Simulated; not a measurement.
A set of 12 reactions (group exchange), with CCSD(T)/CBS values in kJ/mol:

| reaction | ΔE |
| --- | --- |
| `C/C=C\CCC` + `CC` → `C/C=C\CC` + `CCC` | 1.5 |
| `[BH2][GaH][CH2]CF` + `CC[SiH3]` → `[BH2][GaH][SiH3]` + `CCCCF` | 2.6 |
| `C=C[SiH2][Si](O)(O)F` + `CCC` → `C=CC(C)C` + `O[Si](O)(F)[SiH3]` | 23.0 |
| `[AlH2][SiH2][SiH3]` + `BOB` → `BOB[SiH2][AlH2]` + SiH₄ | 21.2 |
| `CB(F)[NH][AlH2]` + `C[BH][GeH3]` → `C[B]([AlH2])[GeH3]` + `CB(N)F` | 120.9 |
| `N[AsH]O` + SiH₄ → `N[AsH][SiH3]` + H₂O | -17.7 |
| `C=[C](Cl)[AlH][F]` + SiH₄ → `C=[C](Cl)[AlH][SiH3]` + H–F | 180.9 |
| `CCCCc1ccccc1` + `OBO` → `CCB(O)O` + `CCc1ccccc1` | -37.3 |
| `C=N[SiH2]F` + `[NH2][GeH3]` → `[NH2][GeH2][SiH2]F` + `C=N` | 49.3 |
| `O[SiH2]SBF` + SiH₄ → `O[SiH2][SiH3]` + `FBS` | 75.0 |
| `C[SiH](F)[ZnH]` + `CCCCF` → `CC[CH2][ZnH]` + `C[SiH](F)CF` | 22.6 |
| `[Cl][SnH]([Cl])[SeH]` + `BF` → `FB[SeH]` + `[Cl][SnH2][Cl]` | 9.9 |

Program: an electronic-structure code. Geometries: PBE0-D4/def2-TZVP. ΔE: electronic, gas phase. CCSD(T)/CBS is the MP2 limit (def2-TZVPP, def2-QZVPP) plus CCSD(T) − MP2 in def2-TZVPP, frozen cores. This one scheme is used for every species. Double bonds are as drawn, so ΔE can hold a change between cis and trans. DFT in def2-TZVPP. B3LYP here is the variant with VWN-RPA as its local correlation; programs differ in this. def2 core potentials past Kr. For As, Ga, Ge, Se, Sn outer-core shells are correlated without core-valence functions, which leaves a few kJ/mol of doubt a bond. Scalar relativity is left out up to krypton. Each species was taken in one conformer, which may not be the lowest. Close contacts that the SMILES don't draw, and that count in the energies: Al···F 2.01 Å in `CB(F)[NH][AlH2]`.

(1) Give the mean, mean absolute and largest difference (level minus CCSD(T)/CBS, kJ/mol) for: PBE-D4, ωB97X-V, ωB97M-V, PBE, r2SCAN, B3LYP, MP2/def2-TZVPP, SCS-MP2/def2-TZVPP, CCSD/def2-TZVPP, CCSD(T)/def2-TZVPP, MP2/def2-QZVPP, SCS-MP2/def2-QZVPP, HF/CBS(def2), MP2/CBS(def2). (An estimate is asked.)

The largest T1 diagnostic in the set is 0.017, for `BOB[SiH2][AlH2]` (customary mark 0.02).

CCSD(T)/CBS is a level of theory with its own doubt, and the functionals carry their triple-zeta basis error, so these figures describe this set and don't rank the functionals.

Answers

(1) The calculation gave: 
```tsv
level	mean	mean absolute	largest
PBE-D4	-7.8	9.2	-21.3
ωB97X-V	0.2	3.2	11.1
ωB97M-V	1.6	3.9	9.2
PBE	-8.0	10.4	-21.2
r2SCAN	-2.1	4.7	-12.3
B3LYP	-0.8	7.6	14.8
MP2/def2-TZVPP	3.2	5.5	9.3
SCS-MP2/def2-TZVPP	4.2	5.5	13.8
CCSD/def2-TZVPP	-0.2	2.7	-9.2
CCSD(T)/def2-TZVPP	-0.6	1.9	-9.7
MP2/def2-QZVPP	3.7	5.4	10.3
SCS-MP2/def2-QZVPP	4.7	5.5	14.1
HF/CBS(def2)	7.0	10.0	29.0
MP2/CBS(def2)	3.7	5.3	10.8
```

Wall-clock times of runs on species here (2 to 24 atoms): PBE-D4/def2-TZVPP single point (43 runs), 0.2 to 6.5 s each on 2 to 6 threads, plus one NVIDIA H100 GPU for 4 of the runs; wB97X-V/def2-TZVPP single point (43 runs), 0.4 to 13 s each on 2 to 6 threads, plus one NVIDIA H100 GPU for 4 of the runs; CCSD(T)/def2-QZVPP single point (9 runs), 0.75 s to 4.8 min each on 2 to 4 threads, plus one NVIDIA H100 GPU for one of the runs; PBE0-D4/def2-TZVP vibrational analysis (29 runs), 0.8 s to 4.5 min each on 2 to 4 threads. They ran on various AMD EPYC, Arm Neoverse and Intel Xeon processors (where recorded). Some hosts and some GPUs were shared, and the program was a development build.
